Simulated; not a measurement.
`FB1CC1` and `OC1CB1F` differ in one atom or group.

PBE0-D4/def2-TZVP geometries, multiplicity 1. Each molecule was computed in one conformer, which needn't be the lowest.

```csv
property,`FB1CC1`
size of the dipole moment (PBE/def2-TZVPP) / D,1.01
size of the dipole moment (B3LYP/def2-TZVPP) / D,1.06
HOMO–LUMO gap (ωB97M-V/def2-TZVPP) / eV,11.35
HOMO–LUMO gap (PBE0/def2-TZVPP) / eV,6.95
LUMO energy (B3LYP/def2-TZVPP) / eV,-0.74
zero-point energy (PBE0-D4/def2-TZVP) / kJ/mol,153.0
```

(1) What does the change do to each property? (Estimate.)

## Answers

(1) The calculation gave: 
```csv
property,`OC1CB1F`,shift
size of the dipole moment (PBE/def2-TZVPP) / D,0.76,-0.25
size of the dipole moment (B3LYP/def2-TZVPP) / D,0.85,-0.21
HOMO–LUMO gap (ωB97M-V/def2-TZVPP) / eV,10.58,-0.77
HOMO–LUMO gap (PBE0/def2-TZVPP) / eV,6.18,-0.77
LUMO energy (B3LYP/def2-TZVPP) / eV,-1.15,-0.41
zero-point energy (PBE0-D4/def2-TZVP) / kJ/mol,165.5,12.5
```

With PBE0 the HOMO rises by 0.37 eV and the LUMO falls by 0.40 eV, so the gap narrows by about 0.77 eV. PBE moves the HOMO by 0.43 eV and ωB97M-V by 0.36 eV. The zero-point energy changes by 12.5 kJ/mol with +3 modes. Dipoles are sizes alone; their direction can turn.

B3LYP here is the variant with VWN-RPA as its local correlation; programs differ in this.

Positive LUMOs are unbound, so they and the gaps depend on the basis.

Wall times of runs on species here (8 to 9 atoms): PBE0-D4/def2-TZVPP single point (2 runs), 2 to 3.4 s each; B97M-V/def2-TZVPP single point (2 runs), 7.5 to 12 s each; wB97M-V/def2-TZVPP single point (2 runs), 8 to 14 s each; PBE0-D4/def2-TZVP relaxation (2 runs), 16 to 40 s each; PBE0-D4/def2-TZVP vibrational analysis (2 runs), 75 s to 2.4 min each. They ran on 2 threads of Arm Neoverse V1. The hosts were shared, and the program was a development build.
